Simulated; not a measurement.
Neutral actinium, 89 electrons, occupied as [Hg] 6p5.5 6d1 7s2 7p0.5 (fractional occupations, a model configuration). Calculated with a radial shooting solver on a logarithmic mesh with Libxc functionals: Dirac Kohn-Sham, AM05, spin-unpolarised, spherical densities, finite nucleus; open shells are shared between the two j in proportion to 2j + 1; Fermi nuclear charge, rms radius 5.6697 fm.

Normalised radial functions P(r) = r R(r) (large component), r in bohr:

```
   r/bohr * 6p1/2, o 6p3/2 (the largest magnitude, 0.841, reaches the edge; | marks zero, & curves that meet)
 0.001296                             &
 0.001814                             &
 0.002518                             o*
 0.003524                             o*
 0.004931                             |&
 0.006845                             |o*
 0.009579                             | o*
   0.0133                             | o *
  0.01861                             |   o*
  0.02604                             |    &
  0.03614                             |   *o
  0.05058                             |* o
  0.07021                         *  o|
  0.09825                      *o     |
   0.1375                       o *   |
   0.1909                             |o   *
   0.2671                             |        o*
   0.3737                             |*   o
   0.5188                *   o        |
    0.726                o *          |
    1.008                             | o      *
     1.41                             |                     o    *
    1.973                             |                        *o
     2.74                             |            *  o
    3.834                             |   * o
    5.364                             *o
    7.447                             &
    10.42                             &
    14.47                             &
    20.24                             &
```

6p1/2: eigenvalue -27.231 eV, 4 radial nodes at r = 0.0554, 0.163, 0.383, 0.882 bohr, <r> = 1.79 bohr, 90 % of the charge inside 2.57 bohr. 6p3/2: eigenvalue -20.274 eV, 4 radial nodes at r = 0.0649, 0.183, 0.423, 0.979 bohr, <r> = 2.02 bohr, 90 % of the charge inside 2.92 bohr.

Cost: the calculation behind this needed 0.16 s on one thread (processor not recorded).
